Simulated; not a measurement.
Reactions of FH2In, SMILES `[F][InH2]`.

Calculated with an electronic-structure code (gas phase, PBE0-D4/def2-TZVP geometries, no zero-point term in ΔE). CCSD(T)/CBS is the MP2 limit (def2-TZVPP, def2-QZVPP) plus CCSD(T) − MP2 in def2-TZVPP, frozen cores. This one scheme is used for every species. DFT in def2-TZVPP. No spin–orbit coupling; open shells (•) take unrestricted orbitals. def2 core potentials past Kr. For Ge, In, Te outer-core shells are correlated without core-valence functions, which leaves a few kJ/mol of doubt a bond. Scalar relativity is left out up to krypton. Each species was taken in one conformer, which may not be the lowest.

| reaction | B2PLYP (kcal/mol) | ωB97X-V (kcal/mol) | PBE-D4 (kcal/mol) |
| --- | --- | --- | --- |
| `[F][InH2]` + `N=C(O)O` → `N=C(O)[O][InH2]` + H–F | 5.8 | 6.2 | 6.1 |
| `[F][InH2]` + `[OH]`• → `[F][InH]`• + H₂O | -52.2 | -48.0 | -56.0 |
| `[F][InH2]` + `FC(F)C1CO1` → `F[CH](F)[InH2]` + `FC1CO1` | 39.6 | 39.0 | 36.4 |
| `[F][InH2]` + `[SiH3]C1=NC1` → `[InH2][C]1=NC1` + `F[SiH3]` | -10.9 | -10.0 | -7.3 |
| `[F][InH2]` + CH₃NH₂ → `C[NH][InH2]` + H–F | 14.9 | 15.7 | 13.9 |
| `[F][InH2]` + `CO[Si](S)(Cl)Cl` → `[F][InH][SH]` + `CO[SiH](Cl)Cl` | -10.5 | -8.6 | -8.0 |
| `[F][InH2]` + `CC(C)[NH][Ge]([CH3])([CH3])[Cl]` → `CC(C)[NH][InH][F]` + `[CH3][GeH]([CH3])[Cl]` | 1.5 | 3.3 | 2.4 |
| `[F][InH2]` + NH₃ → `[NH2][InH2]` + H–F | 14.8 | 15.2 | 14.6 |
| `[F][InH2]` + `NCB[TeH]` → `[InH2][BH][TeH]` + `NCF` | 26.0 | 26.1 | 24.1 |
| `[F][InH2]` + H₂S → `[SH][InH2]` + H–F | -4.5 | -3.9 | -5.6 |

(1) Give the CCSD(T)/CBS values in the same order. (An estimate is asked.)

Largest T1 diagnostic: 0.021, for `[F][InH]`•.

Results:

(1) The calculation gave: 2.8, -52.1, 41.2, -11.1, 12.2, -9.8, 0.9, 12.7, 26.4, -6.5 kcal/mol.

Wall-clock times of runs on species here (2 to 22 atoms): PBE-D4/def2-TZVPP single point (28 runs), 0.2 to 6 s each on 2 to 6 threads, plus one NVIDIA H100 GPU for 3 of the runs; PBE0-D4/def2-TZVP vibrational analysis (24 runs), 0.8 s to 5.8 min each on 2 to 4 threads, plus one NVIDIA H100 GPU for one of the runs. They ran on various AMD EPYC, Arm Neoverse and Intel Xeon processors (where recorded). Some hosts and some GPUs were shared, so the times are rough. The program was a development build.
